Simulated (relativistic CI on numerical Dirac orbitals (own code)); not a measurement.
Energy levels of Db⁷⁷⁺

These numbers are calculated, not measured: Dirac-Coulomb-Breit CI, orbitals from a KLI potential per configuration, model QED (radiative potential, 1s self-energy scaled to tabulated hydrogen-like ionisation energies), unscaled Slater integrals (own radial code, finite nucleus).

CI space (outside the closed core [Ne] 3s2): 3p⁶3d¹⁰, 3p⁶3d⁹4s, 3p⁶3d⁹4p, 3p⁶3d⁹4d, 3p⁵3d¹⁰4s, 3p⁶3d⁹4f, 3p⁶3d⁸4s², 3p⁵3d¹⁰4p, 3p⁶3d⁸4s4p, 3p⁵3d¹⁰4d, 3p⁶3d⁸4s4d, 3p⁶3d⁹5s, 3p⁶3d⁸4p², 3p⁵3d⁹4s², 3p⁵3d¹⁰4f, 3p⁶3d⁹5p. Levels of other configurations are missing.

```
No.  Configuration  Term  J   E (Ry)    %  Lifetime (s)         jj configuration (%)
  1        3p⁶3d¹⁰    ¹S  0    0.000  100                               closed (100)
  2       3p⁶3d⁹4s    ³D  3  259.819  100                           3d5/2^5 4s (100)
  3       3p⁶3d⁹4s    ¹D  2  260.074   59      1.24e-11             3d5/2^5 4s (100)
  4       3p⁶3d⁹4p   ³P°  2  273.387   49      9.02e-12          3d5/2^5 4p1/2 (100)
  5       3p⁶3d⁹4p   ³F°  3  273.483   45      8.94e-12          3d5/2^5 4p1/2 (100)
  6       3p⁶3d⁹4s    ³D  1  285.694  100      2.79e-09     3d3/2^3 3d5/2^6 4s (100)
  7       3p⁶3d⁹4s    ³D  2  285.828   59      1.54e-11     3d3/2^3 3d5/2^6 4s (100)
  8       3p⁶3d⁹4p   ³F°  2  299.188   75      9.03e-12  3d3/2^3 3d5/2^6 4p1/2 (100)
  9       3p⁶3d⁹4p   ³D°  1  299.682   50      1.71e-14  3d3/2^3 3d5/2^6 4p1/2 (100)
 10       3p⁶3d⁹4p   ³F°  4  323.414  100      7.95e-14          3d5/2^5 4p3/2 (100)
 11       3p⁶3d⁹4p   ¹D°  2  323.520   46      9.13e-14           3d5/2^5 4p3/2 (98)
 12       3p⁶3d⁹4p   ¹P°  1  323.638   58      9.28e-15           3d5/2^5 4p3/2 (97)
 13       3p⁶3d⁹4p   ³D°  3  324.049   71      7.75e-14          3d5/2^5 4p3/2 (100)
 14      3p⁵3d¹⁰4s   ³P°  2  331.785   98      9.73e-14              3p3/2^3 4s (98)
 15      3p⁵3d¹⁰4s   ¹P°  1  332.265   65      7.38e-15              3p3/2^3 4s (97)
 16       3p⁶3d⁹4d    ³P  1  340.871   40      1.60e-13           3d5/2^5 4d3/2 (83)
 17       3p⁶3d⁹4d    ³D  2  341.917   45      9.74e-14           3d5/2^5 4d3/2 (89)
 18       3p⁶3d⁹4d    ³G  4  342.046   51      6.72e-14          3d5/2^5 4d3/2 (100)
 19       3p⁶3d⁹4d    ³F  3  342.558   50      6.55e-14          3d5/2^5 4d3/2 (100)
 20      3p⁵3d¹⁰4p    ³D  2  345.731   45      7.20e-14           3p3/2^3 4p1/2 (89)
 21      3p⁵3d¹⁰4p    ³P  1  346.002   41      5.68e-14           3p3/2^3 4p1/2 (83)
 22       3p⁶3d⁹4p   ³P°  0  348.969  100      8.07e-14  3d3/2^3 3d5/2^6 4p3/2 (100)
 23       3p⁶3d⁹4p   ³F°  3  349.454   53      7.90e-14  3d3/2^3 3d5/2^6 4p3/2 (100)
 24       3p⁶3d⁹4p   ³P°  1  349.463   52      4.27e-14  3d3/2^3 3d5/2^6 4p3/2 (100)
 25       3p⁶3d⁹4p   ³D°  2  349.814   53      7.69e-14  3d3/2^3 3d5/2^6 4p3/2 (100)
 26       3p⁶3d⁹4d    ¹P  1  351.283   56      7.90e-13          3d5/2^5 4d5/2 (100)
 27       3p⁶3d⁹4d    ³G  5  351.455  100      7.24e-13          3d5/2^5 4d5/2 (100)
 28       3p⁶3d⁹4d    ³D  3  351.986   61      7.10e-13          3d5/2^5 4d5/2 (100)
 29       3p⁶3d⁹4d    ¹D  2  352.156   48      5.39e-13          3d5/2^5 4d5/2 (100)
 30       3p⁶3d⁹4d    ³F  4  352.207   80      6.93e-13          3d5/2^5 4d5/2 (100)
```

Energies count from the lowest computed level; ° marks odd parity; lifetimes are radiative, by E1, M1, E2, M2 decay to levels of this space only; some are left blank where a channel outside the calculation adds to the decay or the decay crosses a small, uncertain gap. Filled j subshells are mostly left out of the jj labels.

The mean weight of the leading LS term, summed over parents, in these 30 levels is 65 %, and that of the leading jj configuration (from the same eigenvectors) 98 %, so jj coupling describes them better and the LS labels are nominal.

At this charge energies of transitions that change n are usually good to better than 1 %, and those within a shell (Δn = 0) to a few per cent.

LS names give the leading component of a level, which can be under half, so a name can repeat, a term be missing and a line seem to break the LS rules.

The run behind this needed 1.6 s of wall time on one thread (processor not recorded).
